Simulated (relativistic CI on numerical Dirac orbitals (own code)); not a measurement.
Radial Dirac CI calculation of Am27+.

Command:

```sh
python run_levels.py task.json out
```

Input:

```
atom Am  Z=95  charge=27  electrons=68
nucleus A=243  rms_radius_fm=5.9048
hamiltonian dirac-coulomb  breit=on  qed=on  c_scale=1
orbitals kli  potential=per-configuration
slater_scale 1
correlation none
mixing on
grid step=0.0125 r_max=7.2
scf mixing=0.4 start=bare max_iterations=20 tolerance=2e-08 node_fill=0.05
configurations
  [Xe] 4f14
  [Kr] 4d10 4f14 5s2 5p5 5d
  [Kr] 4d10 4f14 5s2 5p4 5d2
  [Kr] 4d10 4f14 5s 5p6 5d
  [Kr] 4d10 4f14 5s2 5p5 5f
end
```

Output:

```
SCF 1: [Xe] 4f14
 iter      energy (Ha)   residual   last orbital (Ha)
    1    -28318.992097   1.88e+01   -186.96681
    2    -29612.131831   1.14e+01   -110.90201
    3    -30073.944101   4.10e+00    -30.88337
    4    -30189.399784   4.80e-01    -34.28166
    5    -30192.053121   3.92e-01    -31.90702
    6    -30192.982921   1.68e-01    -31.66673
    7    -30193.155173   1.53e-02    -31.46942
    8    -30193.154093   2.30e-03    -31.44459
    9    -30193.154604   3.33e-04    -31.44320
   10    -30193.154638   1.02e-04    -31.44353
   11    -30193.154654   6.07e-07    -31.44366
   12    -30193.154654   2.28e-07    -31.44367
   13    -30193.154654   1.50e-09    -31.44367
SCF 2: [Kr] 4d10 4f14 5s2 5p5 5d
 iter      energy (Ha)   residual   last orbital (Ha)
    1    -28308.237076   1.88e+01   -183.77509
    2    -29605.152923   1.14e+01   -105.62498
    3    -30067.836446   4.11e+00    -26.28677
    4    -30184.927687   4.79e-01    -29.63213
    5    -30186.620920   3.88e-01    -27.21938
    6    -30187.533314   1.65e-01    -26.99299
    7    -30187.694786   1.81e-02    -26.81956
    8    -30187.693766   3.01e-03    -26.79303
    9    -30187.694404   4.31e-04    -26.79328
   10    -30187.694439   1.14e-04    -26.79376
   11    -30187.694456   1.04e-06    -26.79390
   12    -30187.694456   2.66e-07    -26.79390
   13    -30187.694456   1.04e-09    -26.79390
SCF 3: [Kr] 4d10 4f14 5s2 5p4 5d2
 iter      energy (Ha)   residual   last orbital (Ha)
    1    -28297.350387   1.88e+01   -183.77509
    2    -29598.075764   1.14e+01   -105.58656
      ... 24 steps not shown
SCF 5: [Kr] 4d10 4f14 5s2 5p5 5f
 iter      energy (Ha)   residual   last orbital (Ha)
    1    -28295.259885   1.88e+01   -182.26283
    2    -29597.318234   1.14e+01   -100.52657
    3    -30061.331325   4.14e+00    -20.99281
    4    -30180.128821   4.94e-01    -24.35022
    5    -30181.129198   3.95e-01    -21.91767
    6    -30182.110359   1.45e-01    -21.66263
    7    -30182.223802   2.04e-02    -21.51465
    8    -30182.222629   4.92e-03    -21.48604
    9    -30182.223693   2.87e-04    -21.48883
   10    -30182.223704   1.14e-04    -21.48912
   11    -30182.223722   1.21e-06    -21.48925
   12    -30182.223722   3.88e-07    -21.48926
   13    -30182.223722   1.05e-08    -21.48926
orbital energies (Ha): 4p3/2 -67.1130  4d3/2 -57.2446  4d5/2 -55.3482  4f5/2 -42.3934  4f7/2 -41.8753  5s -37.0941  5p1/2 -34.4781  5p3/2 -31.4437
configuration averages (Ha): Dirac-Coulomb, Breit, QED
  5s2 5p6                     -30193.154654   42.148033   29.962086
  5s2 5p5 5d                  -30187.694456   42.121755   29.956464
  5s2 5p4 5d2                 -30182.154691   42.095378   29.950813
  5s 5p6 5d                   -30182.691867   42.124408   29.926900
  5s2 5p5 5f                  -30182.223722   42.107537   29.956343
levels: no., configuration, term, J, E (cm-1), weight
   1 5s2 5p6                1S   0                0.0  0.99
   2 5s2 5p5 5d             3P*  0           880894.0  1.00
   3 5s2 5p5 5d             3P*  1           906228.7  0.73
   4 5s2 5p5 5d             3F*  3           922875.4  0.57
   5 5s2 5p5 5d             3D*  2           928896.6  0.54
   6 5s2 5p5 5d             3F*  4          1018450.7  1.00
   7 5s2 5p5 5d             1D*  2          1030144.8  0.48
   8 5s2 5p5 5d             3D*  3          1058635.8  0.69
   9 5s2 5p5 5d             1P*  1          1153213.7  0.47
  10 5s2 5p5 5d             3F*  2          1572548.9  0.73
  11 5s2 5p5 5d             1P*  1          1676132.8  0.52
  12 5s2 5p5 5d             3P*  2          1689711.0  0.44
  13 5s2 5p5 5d             3F*  3          1703020.3  0.42
  14 5s2 5p4 5d2            5D   0          1757241.5  0.46
lowest total energy -30121.171327 Ha
end: converged
```

Against the reference input this run has: start potential bare, iteration limit 20. The reference run ends at -30121.171327 Ha with Breit and QED terms. The change (start potential bare, iteration limit 20) leaves the energy and the levels as they were.
